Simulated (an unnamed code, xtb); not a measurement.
## C2H9AlS: which of two structures lies lower

Structure X is `[CH3][AlH2-][SH+]C`, a singlet and structure Y is a singlet given by its coordinates. Both are isolated molecules in the gas phase, relaxed with PBE0-D4/def2-SVP; the shapes shown needn't be the lowest conformers.

X (Å):

```yaml
atoms:
  - { symbol: C, position_ang: [0.2517, 0.9886, -0.7938] }
  - { symbol: C, position_ang: [0.7587, -2.3111, 0.8548] }
  - { symbol: Al, position_ang: [-0.0014, 0.9692, 1.1676] }
  - { symbol: S, position_ang: [-0.6678, -1.4350, 1.5509] }
  - { symbol: H, position_ang: [1.0656, 0.3327, -1.1468] }
  - { symbol: H, position_ang: [-0.6659, 0.7174, -1.3439] }
  - { symbol: H, position_ang: [0.5178, 2.0088, -1.1230] }
  - { symbol: H, position_ang: [-1.3218, 1.6500, 1.7679] }
  - { symbol: H, position_ang: [1.3035, 0.8727, 2.1001] }
  - { symbol: H, position_ang: [-1.5224, -1.6047, 0.5164] }
  - { symbol: H, position_ang: [1.0322, -1.9011, -0.1253] }
  - { symbol: H, position_ang: [1.5839, -2.1415, 1.5589] }
  - { symbol: H, position_ang: [0.5461, -3.3856, 0.7892] }
```

Y (Å):

```xyz
13

C     1.3961    0.3543    0.9382
C    -1.6023   -0.3279   -0.5252
Al   -0.1853    0.9703   -0.0662
S    -1.3846    2.2039    1.8902
H     1.1465   -0.3650    1.7370
H     2.0946   -0.1666    0.2591
H     1.9644    1.1821    1.3942
H    -0.0645    2.2958   -0.9650
H    -1.8218   -1.0326    0.2958
H    -1.2866   -0.9453   -1.3854
H    -2.5515    0.1498   -0.8226
H    -2.5470    2.4496    1.2461
H    -1.8878    1.1247    2.5307
```

Close contacts (Å): C1–Al3 1.97, C2–Al3 1.98, Al3–S4 2.61, C1–H5 1.10, C1–H6 1.10, C1–H7 1.10, C2–H9 1.10, C2–H10 1.10, C2–H11 1.10, Al3–H8 1.61, S4–H12 1.35, S4–H13 1.35.

**Question.** Estimate which is lower in electronic energy at CCSD(T)/def2-SVP + ΔMP2/def2-TZVPP, and by roughly how much.

**Answer.** The CCSD(T)/def2-SVP + ΔMP2/def2-TZVPP calculation puts structure Y lower, by 0.369 eV.

Level by level:

| level | geometry | E(Y) − E(X) (eV) | departure from the last row (eV) | job, with rough time for the two |
| --- | --- | --- | --- | --- |
| GFN2-xTB | GFN2-xTB | +0.446 | +0.815 | optimisation |
| HF/STO-3G | GFN2-xTB | −0.539 | −0.170 | single point, 0.32 s |
| r2SCAN-D4/def2-SVP | GFN2-xTB | −0.477 | −0.109 | single point, 4.4 s |
| PBE0-D4/def2-SVP | PBE0-D4/def2-SVP | −0.360 | +0.009 | optimisation, 95 s |
| HF/def2-SVP | PBE0-D4/def2-SVP | −0.357 | +0.012 | part of the CCSD(T) run |
| MP2/def2-SVP | PBE0-D4/def2-SVP | −0.399 | −0.030 | part of the CCSD(T) run |
| CCSD(T)/def2-SVP | PBE0-D4/def2-SVP | −0.380 | −0.011 | single point |
| CCSD(T)/def2-SVP + ΔMP2/def2-TZVPP | PBE0-D4/def2-SVP | −0.369 |  | single point, 26 s |

GFN2-xTB puts the two in the other order. The largest departure from CCSD(T)/def2-SVP + ΔMP2/def2-TZVPP is that of GFN2-xTB, 0.815 eV. The last row adds to CCSD(T) the change of the MP2 difference between the two basis sets, here +0.011 eV.

With harmonic frequencies from PBE0-D4/def2-SVP (ideal gas, rigid rotor, one conformer each, 298.15 K, 1 atm): on the last row, ΔE + ΔZPE = −0.410 eV. A mode under 50 cm⁻¹ makes harmonic enthalpies and free energies unreliable, so none is given.

The correlated steps freeze 12 core orbitals. Run with the unnamed code, xtb 6.7.1; the last row on 2 threads of Arm Neoverse V1 on a shared host.
